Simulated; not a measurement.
Reaction (formal exchange of groups at a B–O bond): `BOCC` + `CBCF` → `BC(F)BC` + `CCO`

Isolated molecules relaxed with PBE0-D4/def2-TZVP; ΔE leaves out vibrations. CCSD(T)/CBS adds triple-zeta CCSD(T) − MP2 to the extrapolated MP2 energy (def2 sets, frozen cores). Functionals use def2-TZVPP. Each species was taken in one conformer, which may not be the lowest.

`BOCC`:

Z-matrix (Å, degrees):
```
C
O 1 1.421
C 1 1.509 2 110.2
H 1 1.095 2 109.5 3 122.6
H 1 1.094 2 107.0 3 -120.3
B 2 1.339 1 122.3 3 -115.4
H 3 1.092 1 110.8 2 63.5
H 3 1.092 1 110.7 2 -56.7
H 3 1.093 1 110.1 2 -176.6
H 6 1.197 2 117.0 1 179.4
H 6 1.204 2 120.2 1 -0.6
```

`CBCF`:

Z-matrix (Å, degrees):
```
C
B 1 1.556
H 1 1.097 2 109.4
H 1 1.092 2 115.7 3 122.9
H 1 1.097 2 109.5 3 -114.0
C 2 1.557 1 120.1 3 -122.6
H 2 1.198 1 120.2 3 57.3
F 6 1.387 2 115.7 1 -180.0
H 6 1.101 2 109.7 1 -57.4
H 6 1.101 2 109.5 1 57.6
```

`BC(F)BC`:

Cartesian coordinates in Å:
```
B 0.616 1.626 0.295
C 1.024 0.153 0.496
F 1.854 -0.078 1.589
B -0.206 -0.811 0.420
C -1.133 -0.890 -0.825
H 0.892 2.450 1.113
H 0.012 1.925 -0.691
H 1.588 -0.098 -0.428
H -0.419 -1.497 1.379
H -2.130 -0.535 -0.532
H -0.812 -0.312 -1.693
H -1.285 -1.933 -1.122
```

`CCO`:

Z-matrix (Å, degrees):
```
C
C 1 1.513
H 1 1.092 2 110.6
H 1 1.093 2 110.8 3 120.4
H 1 1.095 2 111.1 3 -120.1
O 2 1.413 1 112.9 3 56.8
H 2 1.099 1 110.2 3 -178.8
H 2 1.093 1 110.3 3 -60.9
H 6 0.961 2 108.2 1 58.8
```

CCSD(T)/CBS gives +32.1 kcal/mol.

Problem. Another level gave +33.5 kcal/mol. Which?
A. ωB97X-V/def2-TZVPP
B. SCS-MP2/def2-TZVPP
C. HF/def2-TZVPP
D. PBE-D4/def2-TZVPP

Solution. B. SCS-MP2/def2-TZVPP 33.5, HF/def2-TZVPP 34.6, ωB97X-V 31.7, PBE-D4 30.5 kcal/mol.

Largest T1 diagnostic among the species: 0.013.

In def2-TZVPP, CCSD(T) changes the Hartree–Fock value by −2.1 kcal/mol (the triples alone add −0.1 kcal/mol) and MP2 changes it by −1.8 kcal/mol.

CCSD(T)/CBS has its own doubt, a few kJ/mol and more with outer-core shells, so smaller differences from it don't rank the levels.

Wall-clock times of runs on species here (9 to 12 atoms): PBE-D4/def2-TZVPP single point (4 runs), 1.7 to 3.3 s each; PBE0-D4/def2-TZVPP single point (4 runs), 1.7 to 2.9 s each; wB97X-V/def2-TZVPP single point (4 runs), 4.8 to 9 s each; PBE0-D4/def2-TZVP relaxation (4 runs), 14 to 34 s each; CCSD(T)/def2-TZVPP single point (4 runs), 30 s to 2.9 min each; PBE0-D4/def2-TZVP vibrational analysis (3 runs), 63 to 92 s each. They ran on 2 to 4 threads of Arm Neoverse V1 or Intel Xeon Platinum 8559C (where recorded). Some hosts were shared, so the times are rough. The program was a development build.
